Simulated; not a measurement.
Q: All-electron atom: Pa4+ in [Rn] 5f1. Calculated with a radial shooting solver on a logarithmic mesh with Libxc functionals: scalar-relativistic Kohn-Sham, r2SCAN, spin-polarised, spherical densities, finite nucleus; open shells are filled with parallel spins first (spin-orbit coupling, left out, can overturn this in heavy ions); meta-GGA in the generalised Kohn-Sham scheme; Fermi nuclear charge, rms radius 5.6995 fm. Some entries of the table are withheld. Estimate them.

orbital  occ.  eigenvalue (eV)  <1/r> (bohr^-1)
1s down     1        -113055.3            120.2
1s up       1        -113055.3            120.2
2s down     1        -21118.04            28.35
2s up       1        -21118.04            28.35
2p down     3        -17623.46            23.82
2p up       3        -17623.46            23.82
3s up       1        -5354.843            10.47
3s down     1        -5354.713            10.47
3p up       3        -4378.287            9.190
3p down     3        -4378.153            9.190
3d up       5        -3512.308            8.528
3d down     5        -3512.209            8.528
4s up       1        -1391.349            4.558
4s down     1        -1391.283            4.558
4p up       3        -1070.969            4.027
4p down     3        -1070.923            4.027
4d up       5        -741.1767            3.635
4d down     5        -741.1226            3.635
4f up       7        -390.4472            3.286
4f down     7        -390.3360            3.286
5s up       1        -337.0388            2.035
5s down     1        -336.6501            2.037
5p up       3        -238.8864            1.763
5p down     3        -238.3216            1.765
5d up       5        -132.7749            1.462
5d down     5        -132.0144            1.464
6s up       1              (1)           0.8867
6s down     1              (2)           0.8834
6p up       3         -57.4968           0.7325
6p down     3         -56.9241           0.7291
5f up       1         -37.7595           0.9460
5f down     0         -36.8803           0.9451

A: 
(1) 6s up eigenvalue (eV): -82.6273
(2) 6s down eigenvalue (eV): -81.8809

The calculation behind this needed 0.26 s of wall time on one thread (processor not recorded).
